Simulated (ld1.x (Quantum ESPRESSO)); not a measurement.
lead: excitation energies, all-electron against TM semilocal

ld1.x (Quantum ESPRESSO) 7.5 input, shortened:

```
&input
   title='Pb', zed=82., rel=1, dft='PBE', iswitch=3,
   config='[Xe] 4f14 5d10 5f-2 6s2 6p0.5'
 /
 &inputp
   pseudotype=1, tm=.true., lloc=1,
   nlcc=.true., rcore=0.95
 /
4
5S  1  0   2.00   0.00  1.15  1.15  0.0
5D  3  2  10.00   0.00  1.90  1.90  0.0
5F  4  3  -2.00  -0.05  1.95  1.95  0.0
5P  2  1   6.00   0.00  1.55  1.55  0.0
 &test
   configts(1)='5s2 5p6 5d10 6s2 6p0.5'
 /
```

Occupied shells without a wave of their own: 6p, 6s. They enter only through the test configuration that unscreens the potential, and ld1.x also counts them in the model core charge.

Energies are relative to the spin-unpolarised reference configuration 5s2 5p6 5d10 6s2 6p0.5; without spin polarisation the order of configurations can differ from experiment.

ld1.x takes every shell without a wave as core, so the model core holds the 6p, 6s electrons as well and exchange and correlation see them twice. This cancels in the reference configuration, but the file is broken for other ones, and its errors say nothing about a proper core correction.

```
 valence configuration  charge  ΔE all-electron (eV)  error AE − PS (meV)
  5s2 5p6 5d10 6s2 6p2       0               -12.382                 +575
  5s2 5p6 5d10 6s2 6p1      +1                -5.807                 +320
  5s2 5p6 5d10 6s2 6p0      +2                 7.638                 -471
5s2 5p6 5d10 6s2 6p2.3    -0.3               -13.182                 +571
   5s2 5p6 5d9 6s2 6p3       0                 6.943                +1473
  5s2 5p6 5d10 6s1 6p0      +3                40.047                -2649
  5s2 5p6 5d10 6s0 6p4       0                 5.452                -1000
```

Levels in the configuration 5s2 5p6 5d10 6s2 6p2.3:

| level | all-electron (eV) | pseudo (eV) |
| --- | --- | --- |
| 5s | -142.225 | -141.389 |
| 5p | -83.897 | -83.081 |
| 5d | -19.241 | -18.482 |
| 6s | -10.185 | -10.870 |
| 6p | -1.860 | -1.796 |

The potential misses its own reference levels by up to 1.5 eV, so it is not fit for use.

Cost: the run behind this took 2 s of wall time on one thread (processor not recorded).
